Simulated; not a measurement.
The gradient vanishes at this geometry of Na(OH).

```xyz
3

Na    -1.0719    -0.7325    -0.8971
O      0.3740    -0.0596     0.2882
H      0.6980     0.7921     0.6088
```
Charge 0, spin multiplicity 1.

**Question.** A frequency calculation with PBE-D3(BJ)/def2-TZVP, restricted follows. What does it show?

**Answer.** Minimum. Vibrational wavenumbers (cm⁻¹): 235, 540, 3792. The finite-difference Hessian keeps the D3 coordination weights fixed.
